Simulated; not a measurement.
Reactions of `[SiH3]N[SiH2][SeH]`.

Isolated molecules relaxed with PBE0-D4/def2-TZVP; ΔE leaves out vibrations. CBS: MP2 limit from def2 TZ/QZ plus the TZ coupled-cluster correction, frozen cores. This one scheme is used for every species. Functionals use def2-TZVPP. B3LYP here is the variant with VWN-RPA as its local correlation; programs differ in this. For Se outer-core shells are correlated without core-valence functions, which leaves a few kJ/mol of doubt a bond. Scalar relativity is left out up to krypton. One conformer a species, not always the lowest.

```json
{"reaction": "`[SiH3]N[SiH2][SeH]` + `N=CCl` → `N=C(Cl)[SeH]` + `[SiH3]N[SiH3]`", "CCSD(T)/CBS(def2) (eV)": "1.14"}
{"reaction": "`[SiH3]N[SiH2][SeH]` + `OC(O)[SiH3]` → `OC([SiH3])O[SiH3]` + `N[SiH2][SeH]`", "CCSD(T)/CBS(def2) (eV)": "?"}
{"reaction": "`[SiH3]N[SiH2][SeH]` + H₂ → H₂Se + `[SiH3]N[SiH3]`", "CCSD(T)/CBS(def2) (eV)": "0.57"}
{"reaction": "`[SiH3]N[SiH2][SeH]` + `N[SiH2]N` → `N[SiH2][SiH2][SeH]` + `NN[SiH3]`", "CCSD(T)/CBS(def2) (eV)": "3.25"}
{"reaction": "`[SiH3]N[SiH2][SeH]` + `NB(O)Cl` → `NB(Cl)O[SiH3]` + `N[SiH2][SeH]`", "CCSD(T)/CBS(def2) (eV)": "?"}
{"reaction": "`[SiH3]N[SiH2][SeH]` + `NC(O)=S` → `NC(=S)[SeH]` + `O[SiH2]N[SiH3]`", "CCSD(T)/CBS(def2) (eV)": "-0.16"}
{"reaction": "`[SiH3]N[SiH2][SeH]` + `NBPS` → `NB[SiH2][SeH]` + `[SiH3]NPS`", "CCSD(T)/CBS(def2) (eV)": "0.77"}
{"reaction": "`[SiH3]N[SiH2][SeH]` + `C[SiH3]` → `[SiH3]C[SeH]` + `[SiH3]N[SiH3]`", "CCSD(T)/CBS(def2) (eV)": "1.27"}
{"reaction": "`[SiH3]N[SiH2][SeH]` + `C[SiH]1[NH][AlH]1` → `[SeH][SiH]1[NH][AlH]1` + `C[SiH2]N[SiH3]`", "CCSD(T)/CBS(def2) (eV)": "-0.10"}
{"reaction": "`[SiH3]N[SiH2][SeH]` + `P[SiH2]Cl` → `P[SiH2][SeH]` + `[SiH3]N[SiH2]Cl`", "CCSD(T)/CBS(def2) (eV)": "?"}
```

**Question.** Fill in the missing values. (Estimate.)

**Answer.** The program gave: `[SiH3]N[SiH2][SeH]` + `OC(O)[SiH3]` → `OC([SiH3])O[SiH3]` + `N[SiH2][SeH]`: -0.30 eV; `[SiH3]N[SiH2][SeH]` + `NB(O)Cl` → `NB(Cl)O[SiH3]` + `N[SiH2][SeH]`: -0.28 eV; `[SiH3]N[SiH2][SeH]` + `P[SiH2]Cl` → `P[SiH2][SeH]` + `[SiH3]N[SiH2]Cl`: -0.10 eV.

Largest T1 diagnostic: 0.016, for `NC(O)=S`.

Wall times of runs on species here (2 to 13 atoms): PBE0-D4/def2-TZVPP single point (28 runs), 0.05 to 5.5 s each on 2 to 4 threads; PBE0-D4/def2-TZVP relaxation (28 runs), 0.15 to 92 s each on 2 to 4 threads; CCSD(T)/def2-TZVPP single point (28 runs), 0.1 s to 7.3 min each on 2 to 4 threads, plus one NVIDIA H100 GPU for 2 of the runs; PBE0-D4/def2-TZVP vibrational analysis (23 runs), 0.15 s to 3.3 min each on 2 to 4 threads. They ran on various AMD EPYC, Arm Neoverse and Intel Xeon processors (where recorded). Some hosts and some GPUs were shared with other jobs. The program was a development build.
